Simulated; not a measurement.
Exchange energies: the exact (Fock) value of the Kohn-Sham orbitals and density-functional approximations, as 100 (|E| - |E exact|)/|E exact|, negative where the magnitude is too small. Species: Ac3+ [Rn]; Tc31+ [Ne] 3s2. Method: non-relativistic Kohn-Sham, PBE, spin-polarised, spherical densities, point nucleus; computed with a radial shooting solver on a logarithmic mesh with Libxc functionals. Every spin shell is full or empty, so the densities are truly spherical. Functionals are evaluated on that one density, not self-consistently.

[
 {"functional": "exact (hartree)", "Ac3+": "-407.933", "Tc31+": "-73.8107"},
 {"functional": "LDA", "Ac3+": "-3.68", "Tc31+": "-7.67"},
 {"functional": "PBEsol", "Ac3+": "-1.77", "Tc31+": "-3.40"},
 {"functional": "RPBE", "Ac3+": "-0.28", "Tc31+": "-0.05"},
 {"functional": "PW91", "Ac3+": "0.00", "Tc31+": "-0.17"},
 {"functional": "OPTX", "Ac3+": "+1.96", "Tc31+": "+0.18"},
 {"functional": "WC", "Ac3+": "-0.64", "Tc31+": "-1.55"},
 {"functional": "B86b", "Ac3+": "-0.05", "Tc31+": "+0.02"},
 {"functional": "G96", "Ac3+": "+0.43", "Tc31+": "+0.13"},
 {"functional": "APBE", "Ac3+": "+0.18", "Tc31+": "+0.50"},
 {"functional": "TPSS", "Ac3+": "-0.50", "Tc31+": "+0.07"},
 {"functional": "revTPSS", "Ac3+": "-0.94", "Tc31+": "-0.70"},
 {"functional": "Tao-Mo", "Ac3+": "-0.87", "Tc31+": "-0.39"},
 {"functional": "TASK", "Ac3+": "-1.78", "Tc31+": "-3.16"},
 {"functional": "MVS", "Ac3+": "+0.02", "Tc31+": "-0.48"}
]

Of two timed runs behind this, the shorter needed 0.09 s of wall time and the longer 0.28 s, on one thread (processor not recorded).
